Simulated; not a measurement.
The numbers below are computed, except where a source is named.
The berkelium ion Bk+, configuration [Rn] 5f9 7s1. Code: a radial shooting solver on a logarithmic mesh with Libxc functionals. Model: scalar-relativistic Kohn-Sham, BLYP, spin-polarised, spherical densities, finite nucleus; open shells are filled with parallel spins first (spin-orbit coupling, left out, can overturn this in heavy ions); Fermi nuclear charge, rms radius 5.82 fm (estimated from 0.836 A^(1/3) + 0.57 fm).

Unscreened Slater integrals over Kohn-Sham orbitals (eV). They are taken over the spin-up orbitals.

F0(7s,7s): 6.8585
F0(7s,5f): 8.6416
G3(7s,5f): 0.52816
F0(7s,6p): 8.3879
G1(7s,6p): 0.87712
F0(7s,6s): 8.5899
G0(7s,6s): 0.32534
F0(5f,5f): 20.432
F2(5f,5f): 9.9631
F4(5f,5f): 6.4498
F6(5f,5f): 4.7165
F0(5f,6p): 16.419
F2(5f,6p): 7.2385
G2(5f,6p): 4.8953
G4(5f,6p): 3.5675
F0(5f,6s): 19.130
G3(5f,6s): 6.0390
F0(6p,6p): 14.632
F2(6p,6p): 7.9580
F0(6p,6s): 16.136
G1(6p,6s): 9.8397
F0(6s,6s): 18.451

Derived for the open shells (J is the average intra-shell exchange parameter used in DFT+U). 5f: F4/F2 = 0.647, F6/F2 = 0.473, J = (286 F2 + 195 F4 + 250 F6)/6435 = 0.8215 eV.

The run behind this needed 0.47 s on one thread (processor not recorded).
